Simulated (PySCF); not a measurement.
Static polarisabilities and like-pair C6 coefficients by linear response at CAM-B3LYP/def2-SVPD (PySCF, frozen core in the response, non-relativistic, gas phase), PBE0-D3(BJ)/def2-SVP geometries, one conformer each; atomic units unless stated.

```csv
label,species,α,C6
P,`CCO[C@H](C#N)CC`,81.4,2990
Q,`CC(=O)OC1SCCS1`,103.8,4443
R,`C#CC(=C=CC)C#C`,102.3,3404
S,`N1(CCCCC1)C=O`,81.0,2915
T,`C=C[C@@H](CC)C(N)=O`,84.9,3068
U,`c1coc(-c2ccoc2)c1`,97.8,3550
```

Q: Estimate the unlike-pair coefficients by the rule C6(AB) = 2·C6(AA)·C6(BB) / [C6(AA)·αB/αA + C6(BB)·αA/αB], and compare with the geometric mean, for PR, PS, PT, QU, RT, RU, ST and TU.

A: 
| pair | combination rule | geometric mean | ratio |
| --- | --- | --- | --- |
| PR | 3148 | 3190 | 0.987 |
| PS | 2952 | 2952 | 1.000 |
| PT | 3028 | 3029 | 1.000 |
| QU | 3966 | 3972 | 0.999 |
| RT | 3202 | 3231 | 0.991 |
| RU | 3469 | 3476 | 0.998 |
| ST | 2990 | 2991 | 1.000 |
| TU | 3292 | 3300 | 0.998 |

The rule is exact for one-pole polarisabilities and never exceeds the geometric mean; the two meet where both partners have the same effective excitation energy. These unlike-pair values are estimates, not computed integrals.

Cost: 6 timed runs behind this (TDDFT CAM-B3LYP/def2-SVPD; inputs of 14 to 19 atoms) took 98 s to 3 min of wall time each (median 1.8 min), on one thread (processor not recorded).
